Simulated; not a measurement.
**Nudged elastic band run: Cl₄FH₂OTa**

Input file:

```yaml
crystal:
  periodic: [false, false, false]
  atoms:
    - { symbol: Ta, position_ang: [-0.161831, 0.023175, 0.145951] }
    - { symbol: Cl, position_ang: [2.228653, 0.47407, 0.128189] }
    - { symbol: Cl, position_ang: [0.000832, 0.207922, 2.486897] }
    - { symbol: O, position_ang: [0.040269, -0.51531, -1.637745] }
    - { symbol: H, position_ang: [0.40145, -0.986073, -2.395912] }
    - { symbol: Cl, position_ang: [-1.095312, 2.067372, -0.238259] }
    - { symbol: Cl, position_ang: [-1.996736, -1.386368, 0.41272] }
    - { symbol: F, position_ang: [1.022456, -2.051216, 0.553068] }
    - { symbol: H, position_ang: [1.881517, -1.646971, 0.59059] }
basis:
  gaussian: { orbitals: def2-SVP }
hamiltonian:
  xc: b3lyp
  dispersion: d4
neb:
  order_check: false
  images: 9
  f_tol: 0.03
  max_iterations: 41
  final_atoms:
    - { symbol: Ta, position_ang: [-0.59612238, -0.34026373, 0.21303374] }
    - { symbol: Cl, position_ang: [3.46811392, -0.69934107, 0.23046421] }
    - { symbol: Cl, position_ang: [0.21032267, 0.88759656, 1.99365216] }
    - { symbol: O, position_ang: [0.27613717, -0.38118695, -1.44425828] }
    - { symbol: H, position_ang: [0.30237362, 0.2132049, -2.20681476] }
    - { symbol: Cl, position_ang: [-1.88911345, 1.48502655, -0.52315318] }
    - { symbol: Cl, position_ang: [-2.46278838, -1.66440357, 0.49241835] }
    - { symbol: F, position_ang: [0.50825588, -1.8005778, 0.76406735] }
    - { symbol: H, position_ang: [2.50411894, -1.51345391, 0.5260894] }
  initial_path:
    images:
      - { positions_ang: [[-0.161831, 0.023175, 0.145951], [2.228653, 0.47407, 0.128189], [0.000832, 0.207922, 2.486897], [0.040269, -0.51531, -1.637745], [0.40145, -0.986073, -2.395912], [-1.095312, 2.067372, -0.238259], [-1.996736, -1.386368, 0.41272], [1.022456, -2.051216, 0.553068], [1.881517, -1.646971, 0.59059]] }
      - { positions_ang: [[-0.12625266, 0.02002698, 0.10953324], [2.34920408, 0.36171461, 0.1215271], [-0.01807028, 0.19679043, 2.47495145], [0.05337673, -0.4344497, -1.72032884], [0.21350155, -0.95240796, -2.39189405], [-1.10407044, 2.09053791, -0.23371195], [-1.85632869, -1.52609407, 0.33587436], [0.93854102, -1.98843371, 0.68698409], [1.87139668, -1.58108349, 0.66256361]] }
      - { positions_ang: [[-0.09067432, 0.01687895, 0.07311547], [2.46975515, 0.24935921, 0.1148652], [-0.03697256, 0.18565886, 2.46300589], [0.06648447, -0.35358939, -1.80291269], [0.02555311, -0.91874292, -2.3878761], [-1.11282889, 2.11370383, -0.22916489], [-1.71592138, -1.66582014, 0.25902872], [0.85462605, -1.92565142, 0.82090018], [1.86127636, -1.51519597, 0.73453722]] }
      - { positions_ang: [[-0.05509597, 0.01373093, 0.03669771], [2.59030623, 0.13700382, 0.1082033], [-0.05587483, 0.17452728, 2.45106034], [0.0795922, -0.27272909, -1.88549653], [-0.16239534, -0.88507789, -2.38385815], [-1.12158733, 2.13686974, -0.22461784], [-1.57551407, -1.80554621, 0.18218309], [0.77071107, -1.86286913, 0.95481627], [1.85115604, -1.44930846, 0.80651082]] }
      - { positions_ang: [[-0.01951763, 0.0105829, 0.00027995], [2.7108573, 0.02464842, 0.1015414], [-0.07477711, 0.16339571, 2.43911478], [0.09269994, -0.19186879, -1.96808038], [-0.35034378, -0.85141285, -2.3798402], [-1.13034577, 2.16003566, -0.22007079], [-1.43510676, -1.94527228, 0.10533745], [0.6867961, -1.80008683, 1.08873235], [1.84103572, -1.38342094, 0.87848443]] }
      - { positions_ang: [[0.01606071, 0.00743488, -0.03613781], [2.83140838, -0.08770697, 0.0948795], [-0.09367939, 0.15226414, 2.42716923], [0.10580767, -0.11100849, -2.05066422], [-0.53829223, -0.81774781, -2.37582225], [-1.13910421, 2.18320157, -0.21552373], [-1.29469945, -2.08499835, 0.02849181], [0.60288112, -1.73730454, 1.22264844], [1.8309154, -1.31753343, 0.95045804]] }
      - { positions_ang: [[-0.10637591, -0.06210484, 0.0136965], [2.95874949, -0.21003379, 0.12199644], [-0.03287898, 0.29933062, 2.34046582], [0.13987357, -0.16504418, -1.92938303], [-0.37015906, -0.61155727, -2.34202075], [-1.28910606, 2.04356657, -0.27704962], [-1.52831724, -2.00087939, 0.12127712], [0.58395607, -1.74995919, 1.13093222], [1.96555611, -1.35671753, 0.86558431]] }
      - { positions_ang: [[-0.22881253, -0.13164456, 0.06353081], [3.08609059, -0.33236061, 0.14911338], [0.02792143, 0.44639711, 2.2537624], [0.17393947, -0.21907987, -1.80810184], [-0.20202589, -0.40536673, -2.30821925], [-1.43910791, 1.90393156, -0.33857551], [-1.76193502, -1.91676044, 0.21406243], [0.56503103, -1.76261384, 1.03921601], [2.10019682, -1.39590162, 0.78071058]] }
      - { positions_ang: [[-0.35124915, -0.20118429, 0.11336512], [3.2134317, -0.45468743, 0.17623032], [0.08872184, 0.59346359, 2.16705899], [0.20800537, -0.27311556, -1.68682065], [-0.03389272, -0.19917618, -2.27441775], [-1.58910975, 1.76429656, -0.4001014], [-1.99555281, -1.83264148, 0.30684774], [0.54610598, -1.77526849, 0.94749979], [2.23483753, -1.43508572, 0.69583686]] }
      - { positions_ang: [[-0.47368576, -0.27072401, 0.16319943], [3.34077281, -0.57701425, 0.20334726], [0.14952226, 0.74053008, 2.08035557], [0.24207127, -0.32715125, -1.56553946], [0.13424045, 0.00701436, -2.24061625], [-1.7391116, 1.62466155, -0.46162729], [-2.22917059, -1.74852252, 0.39963304], [0.52718093, -1.78792314, 0.85578357], [2.36947823, -1.47426981, 0.61096313]] }
      - { positions_ang: [[-0.59612238, -0.34026373, 0.21303374], [3.46811392, -0.69934107, 0.23046421], [0.21032267, 0.88759656, 1.99365216], [0.27613717, -0.38118695, -1.44425828], [0.30237362, 0.2132049, -2.20681476], [-1.88911345, 1.48502655, -0.52315318], [-2.46278838, -1.66440357, 0.49241835], [0.50825588, -1.8005778, 0.76406735], [2.50411894, -1.51345391, 0.5260894]] }
```

Launched with:

```bash
$ dft run input.yaml --threads 4 --pin off --max-ram 5120MiB --backend cpu --events-out ev --progress --plain --runs-dir out
```

Output, in part (warnings, iteration lines, the closing report on the highest movable image, with atoms numbered from 0):

```
NEB end point (image 0): max|allowed force component| = 1.109e-2 eV/Å (the criterion of neb.relax_end_points is 1.000e-2)
NEB end point (image 10): max|allowed force component| = 2.319e-2 eV/Å (the criterion of neb.relax_end_points is 1.000e-2)
NEB iter   1: max|band force component| = 5.734e1 eV/Å  barrier→ = 8.2080 eV  barrier← = 8.3417 eV  Δτ_max = 0.2000 Å  (353 SCF iters)
NEB iter   2: max|band force component| = 1.161e1 eV/Å  barrier→ = 2.5228 eV  barrier← = 2.6564 eV  Δτ_max = 0.2000 Å  (346 SCF iters)
NEB iter   3: max|band force component| = 6.445e0 eV/Å  barrier→ = 1.4015 eV  barrier← = 1.5351 eV  Δτ_max = 0.2000 Å  (335 SCF iters)
NEB iter   4: max|band force component| = 1.563e0 eV/Å  barrier→ = 0.8816 eV  barrier← = 1.0152 eV  Δτ_max = 0.2000 Å  (335 SCF iters)
NEB iter   5: max|band force component| = 2.362e0 eV/Å  barrier→ = 0.6832 eV  barrier← = 0.8168 eV  Δτ_max = 0.1007 Å  (318 SCF iters)
NEB iter   6: max|band force component| = 8.279e-1 eV/Å  barrier→ = 0.5864 eV  barrier← = 0.7200 eV  Δτ_max = 0.1959 Å  (305 SCF iters)
NEB iter   7: max|band force component| = 1.353e0 eV/Å  barrier→ = 0.5737 eV  barrier← = 0.7073 eV  Δτ_max = 0.1025 Å  (312 SCF iters)
NEB iter   8: max|band force component| = 9.275e-1 eV/Å  barrier→ = 0.5578 eV  barrier← = 0.6915 eV  Δτ_max = 0.1021 Å  (307 SCF iters)
NEB iter   9: max|band force component| = 6.368e-1 eV/Å  barrier→ = 0.5301 eV  barrier← = 0.6637 eV  Δτ_max = 0.1001 Å  (310 SCF iters)
NEB iter  10: max|band force component| = 6.778e-1 eV/Å  barrier→ = 0.4284 eV  barrier← = 0.5621 eV  Δτ_max = 0.0504 Å  (307 SCF iters)
NEB iter  11: max|band force component| = 7.099e-1 eV/Å  barrier→ = 0.3646 eV  barrier← = 0.4982 eV  Δτ_max = 0.0504 Å  (301 SCF iters)
NEB iter  12: max|band force component| = 6.572e-1 eV/Å  barrier→ = 0.3100 eV  barrier← = 0.4436 eV  Δτ_max = 0.1011 Å  (306 SCF iters)
NEB iter  13: max|band force component| = 4.900e-1 eV/Å  barrier→ = 0.2866 eV  barrier← = 0.4202 eV  CI = image 4  Δτ_max = 0.1007 Å  (310 SCF iters)
NEB iter  14: max|band force component| = 4.033e-1 eV/Å  barrier→ = 0.2861 eV  barrier← = 0.4197 eV  CI = image 4  Δτ_max = 0.1005 Å  (301 SCF iters)
NEB iter  15: max|band force component| = 2.983e-1 eV/Å  barrier→ = 0.2767 eV  barrier← = 0.4103 eV  CI = image 4  Δτ_max = 0.1001 Å  (299 SCF iters)
NEB iter  16: max|band force component| = 2.607e-1 eV/Å  barrier→ = 0.2705 eV  barrier← = 0.4041 eV  CI = image 4  Δτ_max = 0.1002 Å  (305 SCF iters)
NEB iter  17: max|band force component| = 2.493e-1 eV/Å  barrier→ = 0.2683 eV  barrier← = 0.4020 eV  CI = image 4  Δτ_max = 0.1003 Å  (299 SCF iters)
NEB iter  18: max|band force component| = 2.161e-1 eV/Å  barrier→ = 0.2692 eV  barrier← = 0.4028 eV  CI = image 4  Δτ_max = 0.1002 Å  (301 SCF iters)
NEB iter  19: max|band force component| = 1.647e-1 eV/Å  barrier→ = 0.2695 eV  barrier← = 0.4031 eV  CI = image 4  Δτ_max = 0.1004 Å  (304 SCF iters)
NEB iter  20: max|band force component| = 1.037e-1 eV/Å  barrier→ = 0.2695 eV  barrier← = 0.4031 eV  CI = image 4  Δτ_max = 0.1002 Å  (307 SCF iters)
NEB iter  21: max|band force component| = 4.223e-1 eV/Å  barrier→ = 0.2672 eV  barrier← = 0.4008 eV  CI = image 4  Δτ_max = 0.0500 Å  (305 SCF iters)
NEB iter  22: max|band force component| = 1.142e-1 eV/Å  barrier→ = 0.2652 eV  barrier← = 0.3988 eV  CI = image 4  Δτ_max = 0.0673 Å  (299 SCF iters)
NEB iter  23: max|band force component| = 7.569e-2 eV/Å  barrier→ = 0.2638 eV  barrier← = 0.3974 eV  CI = image 4  Δτ_max = 0.0983 Å  (300 SCF iters)
NEB iter  24: max|band force component| = 8.088e-2 eV/Å  barrier→ = 0.2626 eV  barrier← = 0.3963 eV  CI = image 4  Δτ_max = 0.0493 Å  (306 SCF iters)
NEB iter  25: max|band force component| = 6.021e-2 eV/Å  barrier→ = 0.2616 eV  barrier← = 0.3953 eV  CI = image 4  Δτ_max = 0.0500 Å  (299 SCF iters)
NEB iter  26: max|band force component| = 7.519e-2 eV/Å  barrier→ = 0.2610 eV  barrier← = 0.3946 eV  CI = image 4  Δτ_max = 0.0250 Å  (307 SCF iters)
NEB iter  27: max|band force component| = 3.977e-2 eV/Å  barrier→ = 0.2604 eV  barrier← = 0.3940 eV  CI = image 4  Δτ_max = 0.0251 Å  (306 SCF iters)
NEB iter  28: max|band force component| = 4.839e-2 eV/Å  barrier→ = 0.2600 eV  barrier← = 0.3936 eV  CI = image 4  Δτ_max = 0.0125 Å  (303 SCF iters)
NEB iter  29: max|band force component| = 2.324e-2 eV/Å  barrier→ = 0.2598 eV  barrier← = 0.3935 eV  CI = image 4  Δτ_max = 0.0000 Å  (582 SCF iters)
Total energy: -56430.05360059 eV, -2073.7662201576 hartree
Atom 0 at    -0.302092    -0.283814     0.205015 Å, force     0.000161     0.004966     0.002402 eV/Å
Atom 1 at     2.308731     0.393532     0.057579 Å, force    -0.001938     0.000350     0.003874 eV/Å
Atom 2 at    -0.018539     0.186883     2.483721 Å, force    -0.001224    -0.001410     0.000330 eV/Å
Atom 3 at     0.005414    -0.692323    -1.599080 Å, force    -0.001090     0.002732     0.002740 eV/Å
Atom 4 at     0.594119    -0.782836    -2.357290 Å, force     0.002471    -0.007489    -0.002296 eV/Å
Atom 5 at    -1.106725     1.824455    -0.237631 Å, force     0.001187    -0.001418    -0.000033 eV/Å
Atom 6 at    -2.185323    -1.562418     0.459687 Å, force    -0.002970     0.000577     0.001261 eV/Å
Atom 7 at     1.075194    -1.843320     0.601378 Å, force    -0.001746    -0.004428    -0.004946 eV/Å
Atom 8 at     1.950520    -1.053558     0.432121 Å, force     0.005149     0.006120    -0.003332 eV/Å
Dipole moment:     0.093113    -0.180970    -0.578283 e Å
```

The run converged. The profile has 2 maxima (images 4, 8) with wells between them (image 6): this band takes more than one step, which may be the mechanism or a detour left from its start path. A structure lower than the last end lies on the path between it and the top, so the climb from that side starts below the end, which may itself be a saddle point or a shallow side well. A vibrational analysis at the climbing image gives one clearly imaginary mode, 559i cm⁻¹: a first-order saddle point. The orbitals stay closed-shell, which can raise the energy where a bond breaks towards radicals; this wasn't checked here.

Final band (atoms are numbered from 1 in the order of the input):

| image | path coordinate (Å) | energy (kcal/mol) | Ta1–Cl2 (Å) | F8–H9 (Å) | Cl2–H9 (Å) |
| --- | --- | --- | --- | --- | --- |
| 0 | 0.00 | 0.0 | 2.43 | 0.95 | 2.20 |
| 1 | 0.25 | 0.0 | 2.45 | 0.95 | 2.16 |
| 2 | 0.51 | 0.9 | 2.49 | 0.97 | 1.98 |
| 3 | 0.76 | 3.4 | 2.59 | 1.02 | 1.76 |
| 4 | 1.02 | 6.0 | 2.70 | 1.19 | 1.54 |
| 5 | 1.65 | -2.4 | 3.03 | 1.85 | 1.31 |
| 6 | 2.29 | -4.0 | 3.11 | 2.38 | 1.30 |
| 7 | 2.93 | -3.4 | 3.33 | 2.25 | 1.30 |
| 8 | 3.56 | -2.7 | 3.63 | 2.19 | 1.30 |
| 9 | 4.20 | -2.8 | 3.87 | 2.15 | 1.29 |
| 10 | 4.83 | -3.1 | 4.08 | 2.03 | 1.30 |

The run took 29 min on 4 threads of Arm Neoverse N1 (shared host), peak memory 0.55 GiB.
